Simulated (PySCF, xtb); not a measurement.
B(H)3(NH3) (BH₆N), SMILES B.N (of its parts, which are bonded in the computed structure), neutral, multiplicity 1.

GFN2-xTB run with xtb at its own geometry gives an orbital gap of 9.08 eV and a dipole moment of 6.03 D.

Geometry: r2SCAN-D4/def2-TZVP.

What does B3LYP/def2-TZVPD run with PySCF give? (Estimate from the structure and the level; the computed values follow.)

gap 6.78 eV (levels -7.64 and -0.87 eV), dipole 5.28 D.
